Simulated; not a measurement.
The numbers below are computed, except where a source is named.
All-electron atom: Ru IV in [Ar] 3d10 4s2 4p5.5 4d5 5s0.5 (fractional occupations, a model configuration).

Code: a radial shooting solver on a logarithmic mesh with Libxc functionals. Model: scalar-relativistic Kohn-Sham, LDA (Slater exchange, Perdew-Wang correlation), spin-polarised, spherical densities, point nucleus; open shells are filled with parallel spins first (spin-orbit coupling, left out, can overturn this in heavy ions).

Energy parts (hartree):
total: -4523.44984
kinetic: 4676.59669
electron-nucleus: -10859.16103
Hartree: 1786.90725
exchange-correlation: -127.79274

Orbitals (lengths in bohr, moments of r in powers of bohr; <r^-3> diverges for s and p1/2):
| orbital | occ. | eigenvalue (hartree) | <r^4> | <r^-3> |
|---|---|---|---|---|
| 1s up | 1 | -806.5864 | 5.929e-06 | - |
| 1s down | 1 | -806.5812 | 5.929e-06 | - |
| 2s up | 1 | -117.2596 | 0.001080 | - |
| 2s down | 1 | -117.2254 | 0.001080 | - |
| 2p up | 3 | -105.2449 | 0.0007723 | 2996 |
| 2p down | 3 | -105.2165 | 0.0007720 | 2997 |
| 3s up | 1 | -21.82535 | 0.05358 | - |
| 3s down | 1 | -21.79784 | 0.05338 | - |
| 3p up | 3 | -17.87896 | 0.05821 | 514.7 |
| 3p down | 3 | -17.84900 | 0.05790 | 514.8 |
| 3d up | 5 | -11.51074 | 0.05983 | 69.41 |
| 3d down | 5 | -11.47270 | 0.05923 | 69.45 |
| 4s up | 1 | -4.26031 | 1.959 | - |
| 4s down | 1 | -4.10030 | 1.943 | - |
| 4p up | 3 | -3.14144 | 2.959 | 83.39 |
| 4p down | 2.5 | -2.97654 | 2.968 | 84.35 |
| 4d up | 5 | -1.52833 | 9.148 | 7.224 |
| 4d down | 0 | -1.36631 | 10.17 | 7.117 |
| 4f up | 0 | -0.40741 | 366.8 | 0.1088 |
| 4f down | 0 | -0.35695 | 697.8 | 0.05906 |
| 5s up | 0.5 | -1.14313 | 63.55 | - |
| 5s down | 0 | -1.04539 | 74.63 | - |
| 5p up | 0 | -0.87637 | 112.6 | 13.31 |
| 5p down | 0 | -0.80009 | 138.3 | 11.45 |
| 5d up | 0 | -0.52012 | 403.5 | 1.181 |
| 5d down | 0 | -0.48200 | 521.5 | 1.002 |
| 6s up | 0 | -0.48469 | 983.5 | - |
| 6s down | 0 | -0.46195 | 1151 | - |

The highest occupied level is 5s up at -31.106 eV. The configuration is held as typed, so some empty levels lie below it. The density falls to 0.001 e/bohr^3 at r = 3.45 bohr.

Run time: the calculation behind this took 0.23 s (wall time) on one thread (processor not recorded).
